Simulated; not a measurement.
Results of a calculation; reference values are marked as such.
The gold ion Au71+, 8 electrons, occupied as [He] 2s2 2p3.75 3s0.25 (fractional occupations, a model configuration).

Code: a radial shooting solver on a logarithmic mesh with Libxc functionals. Model: Dirac Kohn-Sham, LDA (Slater exchange, Perdew-Wang correlation), spin-unpolarised, spherical densities, finite nucleus; open shells are shared between the two j in proportion to 2j + 1; Fermi nuclear charge, rms radius 5.4371 fm.

Energy parts (hartree):
total: -11321.0733
kinetic: 13606.7050
electron-nucleus: -25407.2680
Hartree: 590.4860
exchange-correlation: -110.9963

Orbitals (lengths in bohr, moments of r in powers of bohr; <r^-3> diverges for s and p1/2):
orbital,occ.,eigenvalue (hartree),<r^4>,<r^-3>,small-component weight
1s1/2,2,-3238.795,4.216e-07,-,9.01e-02
2s1/2,2,-772.4292,0.00005491,-,2.17e-02
2p1/2,1.25,-758.2573,0.00003176,-,2.16e-02
2p3/2,2.5,-686.3731,0.00004812,21930,1.94e-02
3s1/2,0.25,-324.2984,0.001384,-,8.93e-03
3p1/2,0,-319.5064,0.001118,-,8.86e-03
3p3/2,0,-299.1563,0.001462,6627,8.26e-03
3d3/2,0,-293.8564,0.0008066,1246,8.09e-03
3d5/2,0,-288.7980,0.0008782,1029,7.93e-03
4s1/2,0,-176.4193,0.01441,-,4.82e-03
4f5/2,0,-160.6369,0.006780,150.1,4.34e-03
4f7/2,0,-159.6832,0.007000,142.6,4.31e-03

The highest occupied level is 3s1/2 at -8824.6 eV. The density falls to 0.001 e/bohr^3 at r = 0.42 bohr. Summed over all electrons, <r^2> = 0.03718 bohr^2, which gives a Langevin (diamagnetic) susceptibility term of -0.0295 x 10^-6 cm^3/mol. The electron density at the nucleus is 2.071e+06 e/bohr^3.

Time and hardware: the calculation behind this took 0.05 s of wall time on one thread (processor not recorded).
